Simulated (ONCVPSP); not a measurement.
## Varying the ONCV potential for mendelevium

Base potential:

ONCVPSP 4.0.1 input, shortened (lines: element, Z, core and valence counts, functional; n l f; lmax; l rc ep ncon nbas qcut; lloc lpopt rc5 dvloc0; l nproj debl; icmod fcfact rcfact), PBE, scalar-relativistic:

```
  Md 101.00   13    3        4      upf
    1    0    2.00
    2    0    2.00
    2    1    6.00
    3    0    2.00
    3    1    6.00
    3    2   10.00
    4    0    2.00
    4    1    6.00
    4    2   10.00
    4    3   14.00
    5    0    2.00
    5    1    6.00
    5    2   10.00
    5    3   13.00
    6    0    2.00
    6    1    6.00
    3
    0    2.05    0.00    3    8    7.00
    1    1.50    0.00    3    8    4.90
    2    1.80    0.18    4    9    6.20
    3    0.95    0.00    4    8   10.60
    4    5    0.90    6.00
    0    2    2.70
    1    1    2.10
    2    2    3.40
    3    2    1.80
    3    5.75    1.70
```

In the s channel the program set the typed energies aside and used -2.832, 0.050 Ha. In the d channel the program set the typed energies aside and used 0.050, 3.450 Ha.

All-electron outer shells of the reference configuration (PBE, scalar-relativistic, ld1.x):

| shell | level (eV) | outermost node (bohr) | outermost maximum (bohr) |
| --- | --- | --- | --- |
| 6p | -40.20 | 0.75 | 1.38 |
| 5f | -20.32 | 0.36 | 0.81 |

Cutoffs, loose and tight: the cutoffs (Ha) at which the residual kinetic energy of the hardest occupied pseudo-wave falls to 1 and 0.1 mHa per electron. They do not see the model core or the augmentation charge, which bear on the density cutoff. Test errors are all-electron minus pseudo excitation energies from the reference, over the configurations 5f13 6s2 6p6 7s2; 5f13 6s2 6p6 7s1; 5f12 6s2 6p6; 5f12 6s2 6p6 6d1 7s2. A dash means not determined; rows that change the core or the reference have their own tests. The largest error is taken over the tests solved by every variant that gives reliable tests at all: 5f12 6s2 6p6; 5f13 6s2 6p6 7s1; 5f13 6s2 6p6 7s2.

A true bound ghost makes a file unfit for plane-wave use even where its test errors are small: the radial tests pick states by their node count and pass the ghost by.

| change | outcome | cutoff, loose | cutoff, tight | bound ghosts | GHOST(+) flags above zero | largest test error (meV) |
| --- | --- | --- | --- | --- | --- | --- |
| base | generated, projector energies reset by the program | 280 Ha | 318 Ha | s, p | d, f | +16 |
| d: rc 1.48 | generated, projector energies reset by the program | 280 Ha | 318 Ha | s, p | d, f | +16 |
| core correction Teter function, fcfact 5.75, rcfact 1.9 | generated, projector energies reset by the program | 280 Ha | 318 Ha | s, p | d, f | -26 |
| reference 5f13 6s2 6p6 7s1.5 7p0.5; waves 6s+7s: rc 2.05 bohr, ncon 3, nbas 8, qcut 7 1/bohr, 2 projectors; 6p+7p: rc 1.50 bohr, ncon 3, nbas 8, qcut 4.9 1/bohr, 2 projectors | generated, projector energies reset by the program | 280 Ha | 318 Ha | s, p | d, f | -17 |
| local potential polynomial inside 0.70 bohr (lpopt 2, dvloc0 0 Ha) | generated, projector energies reset by the program | 280 Ha | 318 Ha | s, p | d, f | +23 |
| all radii but the core radius scaled by about 1.31 (s 2.68, p 1.96, d 2.36, f 1.24 bohr); local potential polynomial inside 1.18 bohr (lpopt 5, dvloc0 6 Ha) | generated, projector energies reset by the program | 78 Ha | 171 Ha | none | s | +140 |
| s: qcut 7.2 | generated, projector energies reset by the program | 280 Ha | 318 Ha | s, p | d, f | +15 |
| core correction none | generated, projector energies reset by the program | 280 Ha | 318 Ha | s, p | d, f | +44 |

Question: What comes out with this change to the base: local potential polynomial inside 0.90 bohr (lpopt 5, dvloc0 9.5 Ha)?

Answer: outcome: generated, projector energies reset by the program; cutoff, loose: 280 Ha; cutoff, tight: 318 Ha; bound ghosts: s, p; GHOST(+) flags above zero: d, f; largest test error (meV): +8.1.

Question: What comes out with this change to the base: functional Wu-Cohen?

Answer: outcome: generated, projector energies reset by the program; cutoff, loose: 280 Ha; cutoff, tight: 319 Ha; bound ghosts: s, p; GHOST(+) flags above zero: d, f; largest test error (meV): +30.

Time and hardware: 10 timed runs behind this took 7.7 to 10 s of wall time each (median 9.2 s), on one thread (processor not recorded).
